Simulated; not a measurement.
Reactions of `C[SiH]1[SiH2]CS1`.

Calculated with an electronic-structure code (gas phase, PBE0-D4/def2-TZVP geometries, no zero-point term in ΔE). CBS: MP2 limit from def2 TZ/QZ plus the TZ coupled-cluster correction, frozen cores. This one scheme is used for every species, atoms too. For atomizations the MP2-based limit and the directly extrapolated one differ by several kJ/mol either way, and by 10 to 25 for some Ge, Se and Sn compounds, so smaller differences from it don't rank the levels. Functionals use def2-TZVPP. B3LYP here is the variant with VWN-RPA as its local correlation; programs differ in this. Open shells (•) are unrestricted, without spin–orbit coupling. Spin–orbit coupling would lower the free atoms: a little for C, S, Si. Each species was taken in one conformer, which may not be the lowest.

| reaction | CCSD(T)/CBS(def2) (eV) |
| --- | --- |
| `C[SiH]1[SiH2]CS1` → `C=C[SiH2]S[SiH3]` | 0.02 |
| `C[SiH]1[SiH2]CS1` → `C[SiH]([SiH3])C=S` | 1.38 |
| `C[SiH]1[SiH2]CS1` + H₂O → `O[SiH]1[SiH2]CS1` + CH₄ | -1.02 |
| `C[SiH]1[SiH2]CS1` + H–F → `F[SiH]1[SiH2]CS1` + CH₄ | ? |
| `C[SiH]1[SiH2]CS1` + `N#CCCO` → `COCCC#N` + `C1[SiH2][SiH2]S1` | 0.89 |
| `C[SiH]1[SiH2]CS1` + `FC[SiH2][SiH3]` → `CC(F)[SiH2][SiH3]` + `C1[SiH2][SiH2]S1` | ? |
| `C[SiH]1[SiH2]CS1` → `S[SiH]1C[SiH2]C1` | -0.45 |
| `C[SiH]1[SiH2]CS1` → `C=C[SiH2][SiH2]S` | ? |
| `C[SiH]1[SiH2]CS1` → 2 C• + 8 H• + S• + 2 Si• | 47.03 |
| `C[SiH]1[SiH2]CS1` → `SC1[SiH2]C[SiH2]1` | 0.83 |

(1) Fill in the missing values. (An estimate is asked.)

Largest T1 diagnostic: 0.015, for `C[SiH]([SiH3])C=S`.

## Answers

(1) The program gave: `C[SiH]1[SiH2]CS1` + H–F → `F[SiH]1[SiH2]CS1` + CH₄: -1.41 eV; `C[SiH]1[SiH2]CS1` + `FC[SiH2][SiH3]` → `CC(F)[SiH2][SiH3]` + `C1[SiH2][SiH2]S1`: +0.33 eV; `C[SiH]1[SiH2]CS1` → `C=C[SiH2][SiH2]S`: +0.71 eV.

Wall-clock times of runs on species here (2 to 14 atoms): PBE0-D4/def2-TZVPP single point (16 runs), 0.15 to 5.5 s each; PBE0-D4/def2-TZVP relaxation (16 runs), 0.76 to 65 s each; PBE0-D4/def2-TZVP vibrational analysis (8 runs), 0.8 s to 3.8 min each; CCSD(T)/def2-TZVPP single point (16 runs), 0.25 s to 12 min each. They ran on 2 to 4 threads of various AMD EPYC, Arm Neoverse and Intel Xeon processors (where recorded). Some hosts were shared with other jobs. The program was a development build.
